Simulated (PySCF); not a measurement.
Species: C₆H₇ClNO (doublet state).
Cartesian coordinates in Å at the GFN2-xTB level; atoms count from 1:
```
atom  x, y, z in Å
C1     0.1079   -1.5270   -0.9663
C2     0.4659   -0.7250    0.0261
C3    -0.3790   -0.2739    1.1735
C4    -1.5307    0.5967    0.8410
C5    -1.6573    1.2523   -0.3098
Cl6   -2.9929    2.2639   -0.6525
C7     1.8489   -0.1655    0.1067
N8     2.0480    0.5746    1.1657
O9     2.7453   -0.3494   -0.7232
H10    0.8141   -1.7885   -1.7363
H11   -0.8835   -1.9417   -1.0358
H12    0.3470    0.3232    1.7879
H13   -0.6972   -1.1135    1.7942
H14   -2.2795    0.7141    1.6121
H15   -0.9333    1.1886   -1.1075
H16    2.9689    0.9798    1.2805
```

The hyperfine couplings belong to this conformer and change with its torsions.

The species is `C=C(C/C=C/Cl)C([NH])=O` [radical].

The calculation used UKS B3LYP, pcH-1 on C Cl H N O, non-relativistic, mean-field spin-orbit, GIAO (PySCF 2.14.0). The structure is a single GFN2-xTB conformer in the gas phase; no vibrational or solvent corrections. Couplings are sensitive to structure, and on GFN2-xTB geometries they can be far from those on DFT ones. Stability of the SCF solution: not tested.

Where do the isotropic ENDOR lines of N8, H12/H13, H16, H15, H14, H10 and Cl6 fall at 3326.8 mT, to first order?

For S = 1/2 in fast tumbling each set of equivalent nuclei gives two lines, ν± = |νn ± a/2| to first order, with νn = g_N μN B/h and μN/h = 7.62259 MHz/T.

```tsv
nuclei	isotope	g_N	νn (MHz)	a_iso (MHz)	lower line (MHz)	upper line (MHz)
N8	14N	0.4038	10.24	38.69	9.11	29.58
H12/H13	1H	5.5857	141.65	34.56	124.37	158.93
H16	1H	5.5857	141.65	30.54	126.38	156.92
H15	1H	5.5857	141.65	-3.78	139.76	143.54
H14	1H	5.5857	141.65	1.73	140.78	142.51
H10	1H	5.5857	141.65	1.59	140.85	142.44
Cl6	35Cl	0.5479	13.89	1.02	13.38	14.41
```

Which pairs are centred on the nuclear Larmor frequency, and which on half the coupling?

Centred on νn, since |a| < 2νn: H12/H13, H16, H15, H14, H10 and Cl6. Centred on |a|/2 and split by 2νn: N8.

Nuclei that the bonding pattern makes equivalent are averaged, as if the motion that swaps them (rotation, inversion, ring flip) were fast. The 1H value of +34.6 MHz is a mean of couplings from 19.1 to 50.0 MHz in this one geometry, not an average over conformers.

Main isotope only: 35Cl (natural samples also hold 24 % 37Cl, magnetic too, which adds its own pattern).

Cost: the PySCF run behind this (16 atoms in its input) took 2.2 min on one thread of Arm Neoverse V2, with a peak memory of 1.2 GiB. The host was shared with other jobs.
